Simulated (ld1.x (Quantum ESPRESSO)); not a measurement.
**Pseudopotential generation for osmium (Os): TM, PBE, scalar-relativistic.**

ld1.x (Quantum ESPRESSO) 7.5 input, shortened:

```
&input
   title='Os', zed=76., rel=1, dft='PBE', iswitch=3,
   config='[Xe] 4f14 5d6 6s2 6p0'
 /
 &inputp
   pseudotype=2, tm=.true., lloc=1,
   nlcc=.false.
 /
3
6S  1  0   2.00   0.00  2.70  2.70  0.0
5D  3  2   6.00   0.00  2.50  2.50  0.0
5P  2  1   6.00   0.00  1.25  1.25  0.0
 &test
   configts(1)='5p6 5d6 6s2 6p0'
 /
```

Task: Does the generator finish with these settings?

Result: Yes, a potential is produced.

Task: Estimate the cutoffs (Ry, on a coarse ladder) from which the occupation-weighted sum of valence levels, in a spherical-Bessel basis at the reference potential, stays within 10 and 1 mRy of its value at 400 Ry.

Result: 110 Ry and 180 Ry.

Task: What does a ghost test show?

Result: Ghost state, extra bound levels that the all-electron valence spectrum of the same l lacks: s at -7.9 eV. A true bound ghost makes a file unfit for plane-wave use.

Task: Which valence shell sets the plane-wave cutoff?

Result: 5p: its level needs 120 Ry to come within 1 mRy, against 35 Ry for 5d.

Its largest configuration-test error is -31 meV (5p6 5d6 6s0 6p0). 4 of 7 tests not solved or not reliable. Not counted: 5p6 5d5 6s2 6p1 (solver errors, printed error -1628 eV); 5p6 5d6 6s1 6p0 (pseudo-atom not self-consistent, printed error -1574 eV); 5p5 5d6 6s2 6p0 (solver errors, printed error -1501 eV); 1 more.

The run behind this took 5.4 s on one thread (processor not recorded).
